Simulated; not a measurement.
Values are calculated unless marked as measured or tabulated.
Species: Ra24+. Configuration: [Kr] 4d10 4f14 5s2 5p2.

Level of theory: non-relativistic Kohn-Sham, LDA (Slater exchange, Perdew-Wang correlation), spin-unpolarised, spherical densities, point nucleus; relativity is left out, which matters for an element this heavy (a radial shooting solver on a logarithmic mesh with Libxc functionals).

Energy parts (hartree):
part                       energy
total                 -22861.1297
kinetic                22855.4081
electron-nucleus      -52873.7479
Hartree                 7530.0167
exchange-correlation    -372.8066

Orbitals (lengths in bohr, moments of r in powers of bohr; r(max) is where P^2 peaks; r(90%) holds 90 % of the orbital's charge):
[
 {"orbital": "1s", "occ.": "2", "eigenvalue (hartree)": "-3384.849", "r(max)": "0.01142", "r(90%)": "0.0306", "<r^2>": "0.0003951", "<1/r>": "87.40"},
 {"orbital": "2s", "occ.": "2", "eigenvalue (hartree)": "-598.9167", "r(max)": "0.06185", "r(90%)": "0.110", "<r^2>": "0.006085", "<1/r>": "20.69"},
 {"orbital": "2p", "occ.": "6", "eigenvalue (hartree)": "-579.4013", "r(max)": "0.04787", "r(90%)": "0.0980", "<r^2>": "0.004472", "<1/r>": "20.74"},
 {"orbital": "3s", "occ.": "2", "eigenvalue (hartree)": "-163.8984", "r(max)": "0.1676", "r(90%)": "0.262", "<r^2>": "0.03691", "<1/r>": "8.113"},
 {"orbital": "3p", "occ.": "6", "eigenvalue (hartree)": "-154.4260", "r(max)": "0.1572", "r(90%)": "0.254", "<r^2>": "0.03373", "<1/r>": "8.078"},
 {"orbital": "3d", "occ.": "10", "eigenvalue (hartree)": "-136.7056", "r(max)": "0.1226", "r(90%)": "0.228", "<r^2>": "0.02561", "<1/r>": "8.026"},
 {"orbital": "4s", "occ.": "2", "eigenvalue (hartree)": "-55.15492", "r(max)": "0.3668", "r(90%)": "0.548", "<r^2>": "0.1668", "<1/r>": "3.662"},
 {"orbital": "4p", "occ.": "6", "eigenvalue (hartree)": "-50.84877", "r(max)": "0.3638", "r(90%)": "0.554", "<r^2>": "0.1678", "<1/r>": "3.587"},
 {"orbital": "4d", "occ.": "10", "eigenvalue (hartree)": "-42.83766", "r(max)": "0.3515", "r(90%)": "0.563", "<r^2>": "0.1673", "<1/r>": "3.438"},
 {"orbital": "4f", "occ.": "14", "eigenvalue (hartree)": "-31.80805", "r(max)": "0.3000", "r(90%)": "0.569", "<r^2>": "0.1588", "<1/r>": "3.201"},
 {"orbital": "5s", "occ.": "2", "eigenvalue (hartree)": "-25.65610", "r(max)": "0.7322", "r(90%)": "1.03", "<r^2>": "0.6151", "<1/r>": "1.842"},
 {"orbital": "5p", "occ.": "2", "eigenvalue (hartree)": "-23.86129", "r(max)": "0.7490", "r(90%)": "1.07", "<r^2>": "0.6488", "<1/r>": "1.782"}
]

The highest occupied level is 5p at -649.30 eV. Summed over all electrons, <r^2> = 8.337 bohr^2, which gives a Langevin (diamagnetic) susceptibility term of -6.6 x 10^-6 cm^3/mol. For comparison, the ionisation energy in NIST's Atomic Spectra Database is 740 eV (theoretical). In exact Kohn-Sham theory the highest level is minus the ionisation energy, but local and semilocal functionals leave it too shallow, through self-interaction and a potential that decays too fast; potentials with the right tail come closer. Virial ratio -V/T = 2.00025. The density falls to 0.001 e/bohr^3 at r = 1.62 bohr.

Beside tabulated values, note that spin-unpolarised runs miss the spin-polarisation part of the exchange energy of open shells.

Cost: the calculation behind this took 0.09 s (wall time) on one thread (processor not recorded).
